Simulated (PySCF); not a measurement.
Isomers of C8H14NP, one GFN2-xTB conformer each. Single-point energies are computed at PBE0/pcSseg-1 (PySCF, gas phase, no added dispersion term), electronic only.

Question: Rank them by PBE0/pcSseg-1 energy, lowest first (kJ/mol).
A. `[CH2:1]=[CH:2][C:3]1=[C:4]([CH3:5])[P:6]1[N:7]([CH3:8])[CH2:9][CH3:10]` with C1–C2–C3–C4 179°, C4–P6–N7–C8 84°, P6–N7–C9–C10 -82°
B. `[CH3:1][C:2]#[C:3][P:4]([CH3:5])[N:6]1[CH2:7][CH2:8][CH2:9][CH2:10]1` with C3–P4–N6–C7 178°, P4–N6–C7–C8 88°, N6–C7–C8–C9 21°, C7–C8–C9–C10 2°, C8–C9–C10–N6 -26°

Answer: B (0.0), A (39.2).

As drawn, the lower has a C≡C bond, which the higher lacks; the higher has a three-membered ring and a C=C bond outside aromatic rings, which the lower lacks. GFN2-xTB itself gives, in the same order: 0.0, 111.4. Both levels put the same isomer lowest.

Which frontier levels, dipoles and rotational constants go with these structures?

```tsv
SMILES	HOMO (eV, PBE0/pcSseg-1)	LUMO (eV)	dipole (D)	A, B, C (MHz)
CC#CP(C)N1CCCC1	-5.59	0.22	1.00	1913, 713.1, 570.8
C=CC1=C(C)P1N(C)CC	-5.59	-0.94	1.39	1543, 798.9, 621.8
```

Run times: of two timed runs behind this (PBE0/pcSseg-1 NMR shielding; inputs of 24 atoms), the shorter took 58 s of wall time and the longer 71 s, on one thread of Arm Neoverse V1 or Intel Xeon Platinum 8488C. The hosts were shared with other jobs, which can slow a run.
